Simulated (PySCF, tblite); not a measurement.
Parent: `[CH3:1][CH2:2][n:3]1[n:4][n:5][cH:6][c:7]1[SiH3:8]` with C1–C2–N3–N4 100°, C4H9N3Si.

Structures optimised with GFN2-xTB, isolated species. One conformer each, not checked by frequencies here.

| coordinate of the parent | value |
| --- | --- |
| C1–C2 | 1.526 Å |
| C2–N3 | 1.436 Å |
| N3–N4 | 1.325 Å |
| N4–N5 | 1.282 Å |
| N5–C6 | 1.340 Å |
| C6–C7 | 1.387 Å |
| C7–Si8 | 1.867 Å |
| N3–C7 | 1.358 Å |
| C1–C2–N3 | 111.4° |
| C2–N3–N4 | 120.4° |
| C2–N3–C7 | 128.9° |
| N4–N3–C7 | 110.7° |
| N3–N4–N5 | 108.9° |
| N4–N5–C6 | 108.8° |
| N5–C6–C7 | 109.1° |
| C6–C7–Si8 | 130.3° |
| N3–C7–C6 | 102.6° |
| N3–C7–Si8 | 127.1° |

Problem. How does the shared frame change in `[CH3:1][n:2]1[n:3][n:4][cH:5][c:6]1[SiH3:7]`, C3H7N3Si? Atoms pair as C2 = C1, N3 = N2, N4 = N3, N5 = N4, C6 = C5, C7 = C6, Si8 = Si7 (parent first).

Solution. 
```csv
parent,relative,value in the relative,change
C2–N3,C1–N2,1.431 Å,-0.005
N3–N4,N2–N3,1.325 Å,0.000
N4–N5,N3–N4,1.282 Å,0.000
N5–C6,N4–C5,1.340 Å,0.000
C6–C7,C5–C6,1.387 Å,0.000
C7–Si8,C6–Si7,1.867 Å,0.000
N3–C7,N2–C6,1.358 Å,0.000
C2–N3–N4,C1–N2–N3,121.1°,+0.7
C2–N3–C7,C1–N2–C6,128.2°,-0.7
N4–N3–C7,N3–N2–C6,110.8°,+0.1
N3–N4–N5,N2–N3–N4,108.8°,-0.1
N4–N5–C6,N3–N4–C5,108.9°,+0.1
N5–C6–C7,N4–C5–C6,109.0°,-0.1
C6–C7–Si8,C5–C6–Si7,132.3°,+2.0
N3–C7–C6,N2–C6–C5,102.6°,0.0
N3–C7–Si8,N2–C6–Si7,125.1°,-2.0
```

Of the parent's bonds, C2–N3 changes most (-0.005 Å). Point group C1 → Cs.

Problem. How does the shared frame change in `[CH3:1][SiH:2]([CH3:3])[n:4]1[n:5][n:6][cH:7][c:8]1[SiH3:9]` with C1–Si2–N4–N5 41°, C4H11N3Si2? Atoms pair as N3 = N4, N4 = N5, N5 = N6, C6 = C7, C7 = C8, Si8 = Si9 (parent first).

Solution. 
```json
{"parent": "N3–N4", "relative": "N4–N5", "value in the relative": "1.340 Å", "change": "+0.015"}
{"parent": "N4–N5", "relative": "N5–N6", "value in the relative": "1.275 Å", "change": "-0.007"}
{"parent": "N5–C6", "relative": "N6–C7", "value in the relative": "1.344 Å", "change": "+0.004"}
{"parent": "C6–C7", "relative": "C7–C8", "value in the relative": "1.384 Å", "change": "-0.003"}
{"parent": "C7–Si8", "relative": "C8–Si9", "value in the relative": "1.866 Å", "change": "-0.001"}
{"parent": "N3–C7", "relative": "N4–C8", "value in the relative": "1.361 Å", "change": "+0.003"}
{"parent": "N4–N3–C7", "relative": "N5–N4–C8", "value in the relative": "109.3°", "change": "-1.4"}
{"parent": "N3–N4–N5", "relative": "N4–N5–N6", "value in the relative": "109.6°", "change": "+0.7"}
{"parent": "N4–N5–C6", "relative": "N5–N6–C7", "value in the relative": "108.8°", "change": "0.0"}
{"parent": "N5–C6–C7", "relative": "N6–C7–C8", "value in the relative": "108.8°", "change": "-0.3"}
{"parent": "C6–C7–Si8", "relative": "C7–C8–Si9", "value in the relative": "130.0°", "change": "-0.3"}
{"parent": "N3–C7–C6", "relative": "N4–C8–C7", "value in the relative": "103.5°", "change": "+0.9"}
{"parent": "N3–C7–Si8", "relative": "N4–C8–Si9", "value in the relative": "126.4°", "change": "-0.7"}
```

Of the parent's bonds, N3–N4 changes most (+0.015 Å). Bonds of the relative outside the shared frame: C1–Si2 1.892, Si2–C3 1.897, Si2–N4 1.773 Å. Point group C1 → C1.

Problem. How does the shared frame change in `[CH3:1][CH2:2][CH2:3][n:4]1[n:5][n:6][cH:7][c:8]1[SiH3:9]` with C1–C2–C3–N4 178°, C2–C3–N4–N5 91°, C5H11N3Si? Atoms pair as C1 = C2, C2 = C3, N3 = N4, N4 = N5, N5 = N6, C6 = C7, C7 = C8, Si8 = Si9 (parent first).

Solution. 
```json
{"parent": "C1–C2", "relative": "C2–C3", "value in the relative": "1.531 Å", "change": "+0.005"}
{"parent": "C2–N3", "relative": "C3–N4", "value in the relative": "1.434 Å", "change": "-0.002"}
{"parent": "N3–N4", "relative": "N4–N5", "value in the relative": "1.324 Å", "change": "-0.001"}
{"parent": "N4–N5", "relative": "N5–N6", "value in the relative": "1.282 Å", "change": "0.000"}
{"parent": "N5–C6", "relative": "N6–C7", "value in the relative": "1.340 Å", "change": "0.000"}
{"parent": "C6–C7", "relative": "C7–C8", "value in the relative": "1.387 Å", "change": "0.000"}
{"parent": "C7–Si8", "relative": "C8–Si9", "value in the relative": "1.867 Å", "change": "0.000"}
{"parent": "N3–C7", "relative": "N4–C8", "value in the relative": "1.358 Å", "change": "0.000"}
{"parent": "C1–C2–N3", "relative": "C2–C3–N4", "value in the relative": "111.3°", "change": "-0.1"}
{"parent": "C2–N3–N4", "relative": "C3–N4–N5", "value in the relative": "120.7°", "change": "+0.3"}
{"parent": "C2–N3–C7", "relative": "C3–N4–C8", "value in the relative": "128.5°", "change": "-0.4"}
{"parent": "N4–N3–C7", "relative": "N5–N4–C8", "value in the relative": "110.7°", "change": "0.0"}
{"parent": "N3–N4–N5", "relative": "N4–N5–N6", "value in the relative": "108.9°", "change": "0.0"}
{"parent": "N4–N5–C6", "relative": "N5–N6–C7", "value in the relative": "108.8°", "change": "0.0"}
{"parent": "N5–C6–C7", "relative": "N6–C7–C8", "value in the relative": "109.0°", "change": "-0.1"}
{"parent": "C6–C7–Si8", "relative": "C7–C8–Si9", "value in the relative": "131.1°", "change": "+0.8"}
{"parent": "N3–C7–C6", "relative": "N4–C8–C7", "value in the relative": "102.6°", "change": "0.0"}
{"parent": "N3–C7–Si8", "relative": "N4–C8–Si9", "value in the relative": "126.3°", "change": "-0.8"}
```

Of the parent's bonds, C1–C2 changes most (+0.005 Å). Bonds of the relative outside the shared frame: C1–C2 1.522 Å. Point group C1 → C1.

These are computed values.

Run times: of two of the runs behind this (inputs of 17 to 20 atoms), the longer, 75 s, on one thread of Arm Neoverse V2 (where recorded). Some hosts were shared with other jobs.
